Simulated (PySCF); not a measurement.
# How the electrostatic solvation energy scales with the dielectric constant

System: C3H8AlClO (SMILES CC(C)[O][AlH][Cl]), singlet, at a GFN2-xTB geometry (such geometries of metal compounds can be far from the true shape). Level: B3LYP/6-31G in PySCF. Sums are taken with unrounded values, so a last digit can differ.

IEF-PCM at a fixed geometry gives E(solvent) - E(gas) = -4.98 kcal/mol in dimethylsulfoxide (ε = 46.826). Other solvents: methanol (ε = 32.613), toluene (ε = 2.3741), n-hexane (ε = 1.8819).

Problem. Estimate the other solvents by scaling with f(ε) = (ε - 1)/(2ε + 1) (Onsager, for a dipole).

Solution. f = 0.4842 for dimethylsulfoxide; each estimate is -4.98 × f(ε)/0.4842.
| solvent | f(ε) | estimate (kcal/mol) | IEF-PCM run (kcal/mol) |
|---|---|---|---|
| methanol | 0.4774 | -4.91 | -4.91 |
| toluene | 0.2390 | -2.46 | -2.32 |
| n-hexane | 0.1851 | -1.91 | -1.78 |
The scaling leaves out higher multipoles, the cavity's shape and the solute's polarisation. Cavity and dispersion terms are in neither column.
